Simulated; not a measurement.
Program: an electronic-structure code. Geometries: PBE0-D4/def2-TZVP. ΔE: electronic, gas phase. CCSD(T)/CBS is the MP2 limit (def2-TZVPP, def2-QZVPP) plus CCSD(T) − MP2 in def2-TZVPP, frozen cores. Elements past krypton have def2 core potentials. For Sn outer-core shells are correlated without core-valence functions, which leaves a few kJ/mol of doubt a bond. Each species was taken in one conformer, which may not be the lowest.

Consider the redistribution: `CC(C)[O][Sn][O]C(C)C` + `F[SiH](F)Cl` → `CC(C)[O][Sn][F]` + `CC(C)O[SiH](F)Cl`.

```csv
species,CCSD/CBS(def2) energy (Eh)
`CC(C)[O][Sn][O]C(C)C`,-601.11086
`F[SiH](F)Cl`,-949.20607
`CC(C)[O][Sn][F]`,-507.39526
`CC(C)O[SiH](F)Cl`,-1042.92598
```

Task: Work out ΔE.

Result: ΔE = (-507.39526) + (-1042.92598) − (-601.11086) − (-949.20607) = -0.00431 Eh = -2.7 kcal/mol. CCSD(T)/CBS gives -2.2 kcal/mol.

Largest T1 diagnostic among the species: 0.016.

In def2-TZVPP, CCSD(T) changes the Hartree–Fock value by +3.1 kcal/mol (the triples alone add +0.6 kcal/mol) and MP2 changes it by +3.7 kcal/mol.

Wall time of a run on species here: PBE0-D4/def2-TZVP vibrational analysis, 52 s. It ran on 2 threads (processor not recorded). Development build of the program.
